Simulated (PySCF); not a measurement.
Isomers of C7H11Cl, mass 130.055 u with the commonest isotopes. Method: PBE0/def2-SVPD in PySCF (dipole) on a GFN2-xTB geometry, gas phase. One conformer each, none proved a minimum here; rigid rotors.

Question: Order these by out-of-plane moment Σ m c² = (Ia + Ib − Ic)/2, smallest first.
A. `[Cl:1][C@@H:2]1[C@H:3]2[CH2:4][CH2:5][CH2:6][CH2:7][C@@H:8]12` with Cl1–C2–C3–C4 141°, C2–C3–C4–C5 54°, C3–C4–C5–C6 49°, C4–C5–C6–C7 -68°
B. `C1C[C@H]2C[C@@H]1C[C@H]2Cl`
C. `[CH2:1]=[C:2]1[CH2:3][CH2:4][CH2:5][C@H:6]([Cl:7])[CH2:8]1` with C1–C2–C3–C4 122°, C2–C3–C4–C5 56°, C3–C4–C5–C6 -58°, C4–C5–C6–Cl7 180°

Answer: C (19.97 u·Å²), A (30.32 u·Å²), B (69.29 u·Å²).

Question: Order these by rotational constant A, largest first.
A. `Cl[C@@H]1C[C@@H]2CC[C@H]1C2`
B. `[CH2:1]=[C:2]1[CH2:3][CH2:4][CH2:5][C@H:6]([Cl:7])[CH2:8]1` with C1–C2–C3–C4 122°, C2–C3–C4–C5 56°, C3–C4–C5–C6 -58°, C4–C5–C6–Cl7 180°
C. `[Cl:1][C@@H:2]1[C@H:3]2[CH2:4][CH2:5][CH2:6][CH2:7][C@@H:8]12` with Cl1–C2–C3–C4 141°, C2–C3–C4–C5 54°, C3–C4–C5–C6 49°, C4–C5–C6–C7 -68°

Answer: C (3732 MHz), A (3120 MHz), B (3000 MHz).

Question: Order these by rotational constant C, smallest first.
A. `[Cl:1][C@@H:2]1[C@H:3]2[CH2:4][CH2:5][CH2:6][CH2:7][C@@H:8]12` with Cl1–C2–C3–C4 141°, C2–C3–C4–C5 54°, C3–C4–C5–C6 49°, C4–C5–C6–C7 -68°
B. `Cl[C@@H]1C[C@@H]2CC[C@H]1C2`
C. `[CH2:1]=[C:2]1[CH2:3][CH2:4][CH2:5][C@H:6]([Cl:7])[CH2:8]1` with C1–C2–C3–C4 122°, C2–C3–C4–C5 56°, C3–C4–C5–C6 -58°, C4–C5–C6–Cl7 180°

Answer: C (895.1 MHz), A (914.3 MHz), B (1340 MHz).

| SMILES | point group | Ia (u·Å²) | Ib (u·Å²) | Ic (u·Å²) | κ | μa (D) | μb (D) | μc (D) |
| --- | --- | --- | --- | --- | --- | --- | --- | --- |
| C=C1CCC[C@H](Cl)C1 | C1 | 168.44 | 436.12 | 564.61 | -0.75 | 2.10 | 0.92 | 0.17 |
| Cl[C@@H]1[C@H]2CCCC[C@@H]12 | C1 | 135.42 | 477.99 | 552.77 | -0.90 | 2.49 | 0.01 | 0.12 |
| Cl[C@@H]1C[C@@H]2CC[C@H]1C2 | C1 | 161.98 | 353.88 | 377.26 | -0.90 | 2.13 | 0.66 | 0.55 |

Time and hardware: 3 timed runs behind this (TDDFT PBE0/def2-SVPD; inputs of 19 atoms) took 43 to 88 s of wall time each, on one thread of various AMD EPYC and Arm Neoverse processors. The hosts were shared, so the times are rough.
